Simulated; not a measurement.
Ra68+, 20 electrons, occupied as [Ne] 3s2 3p5.5 3d2 4f0.5 (fractional occupations, a model configuration).

All-electron calculation, Dirac Kohn-Sham, PBE, spin-unpolarised, spherical densities, finite nucleus; open shells fill j = l - 1/2 first; Fermi nuclear charge, rms radius 5.7211 fm. Program: a radial shooting solver on a logarithmic mesh with Libxc functionals.

Energy parts (eV):
total: -538325.54
kinetic: 667664.84
electron-nucleus: -1257525.77
Hartree: 58051.17
exchange-correlation: -6515.78

Orbitals (lengths in bohr, moments of r in powers of bohr):
orbital  occ.  eigenvalue (eV)  <1/r>  small-component weight
1s1/2       2        -109379.0  113.4                1.15e-01
2s1/2       2        -24397.82  28.63                2.72e-02
2p1/2       2        -23754.17  28.55                2.72e-02
2p3/2       4        -20635.54  21.81                2.35e-02
3s1/2       2        -9431.064  11.10                1.03e-02
3p1/2       2        -9176.860  11.02                1.02e-02
3p3/2     3.5        -8367.864  9.194                9.25e-03
3d3/2       2        -8017.404  9.056                9.02e-03
3d5/2       0        -7839.366  8.671                8.77e-03
4f5/2     0.5        -4130.994  4.582                4.34e-03
4f7/2       0        -4104.014  4.521                4.30e-03

The highest occupied level is 4f5/2 at -4131.0 eV. The configuration is held as typed, so some empty levels lie below it. The density falls to 0.001 e/bohr^3 at r = 0.63 bohr.

Run time: the run behind this needed 0.1 s of wall time on one thread (processor not recorded).
